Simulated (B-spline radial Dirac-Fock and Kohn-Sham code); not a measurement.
# Am³⁺: L3-M45M45 lines in intermediate coupling

System: the Am³⁺ ion, configuration [Rn] 5f6.

Method: Dirac-Fock ΔSCF + Breit + QED. Computed with a radial atomic solver. The two-hole levels come from diagonalising the Coulomb interaction among the jj configurations; intensities are independent-particle Coulomb rates. Kinetic energies are from the vacuum level. Correlation and solid-state effects are left out. Open outer shells are spectators and are not coupled to the holes.

```csv
kinetic energy (eV),J,leading jj holes (weight),leading LS term (weight),intensity (%)
10142.2,0,M4M4 (1.00),³P0 (0.55),0.5
10173.9,2,M4M4 (1.00),³F2 (0.64),2.7
10367.2,4,M4M5 (1.00),¹G4 (0.83),47.2
10368.3,1,M4M5 (1.00),³P1 (1.00),0.5
10374.3,2,M4M5 (1.00),³P2 (0.51),6.1
10387.2,3,M4M5 (1.00),³F3 (1.00),8.0
10551.2,0,M5M5 (1.00),¹S0 (0.55),1.5
10578.2,2,M5M5 (1.00),¹D2 (0.49),7.8
10589.5,4,M5M5 (1.00),³F4 (0.83),25.7
```

The strongest line, by its leading LS label ¹G4, lies at 10367.2 eV. The mean weight of the leading component is 1.00 in jj and 0.71 in LS coupling, so jj labels describe these levels better.
